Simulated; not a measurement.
`FC1[C@@H](F)C[C@@H]1F` + H₂ → `F[C@@H]1CC[C@H]1F` + H–F  (hydrogenolysis of a C–F bond)

Isolated molecules relaxed with PBE0-D4/def2-TZVP; ΔE leaves out vibrations. CCSD(T)/CBS adds triple-zeta CCSD(T) − MP2 to the extrapolated MP2 energy (def2 sets, frozen cores). This one scheme is used for every species. DFT in def2-TZVPP.

```json
{"species": "`FC1[C@@H](F)C[C@@H]1F`", "r2SCANh-D4 energy (Eh)": "-454.87617"}
{"species": "H₂", "r2SCANh-D4 energy (Eh)": "-1.17099"}
{"species": "`F[C@@H]1CC[C@H]1F`", "r2SCANh-D4 energy (Eh)": "-355.64761"}
{"species": "H–F", "r2SCANh-D4 energy (Eh)": "-100.44149"}
```

Question: Work out ΔE.

Answer: ΔE = (-355.64761) + (-100.44149) − (-454.87617) − (-1.17099) = -0.04194 Eh = -26.3 kcal/mol. CCSD(T)/CBS gives -29.2 kcal/mol.

Question: What do rigid-rotor, harmonic-oscillator terms from PBE0-D4/def2-TZVP frequencies (298.15 K, 1 bar) make of the CCSD(T)/CBS value? (Estimate.)

Answer: The calculation gave: ΔZPE = +4.6 kcal/mol, ΔH = -25.1 kcal/mol, ΔS = 16 J/(mol·K), ΔG = -26.2 kcal/mol.

Largest T1 diagnostic among the species: 0.011.

Leaving LDA and LC-ωPBE aside and taking each functional with its dispersion term where it has one, the values, not all of them listed here, spread over 5.4 kcal/mol, from PBE-QIDH to BLYP-D4. From PBE to PBE0 (25 % exact exchange), in def2-TZVPP and without D4, ΔE moves by −1.8 kcal/mol.

Wall times of runs on species here (2 to 12 atoms): BLYP-D4/def2-TZVPP single point (4 runs), 0.1 to 3.5 s each; r2SCANh-D4/def2-TZVPP single point (4 runs), 0.2 to 9.5 s each; PBE0-D4/def2-TZVP relaxation (4 runs), 0.15 to 50 s each; CCSD(T)/def2-TZVPP single point (4 runs), 0.1 s to 12 min each. They ran on 2 to 4 threads of AMD EPYC 9R45 or Arm Neoverse V1 (where recorded). Some hosts were shared, so the times are rough. The program was a development build.
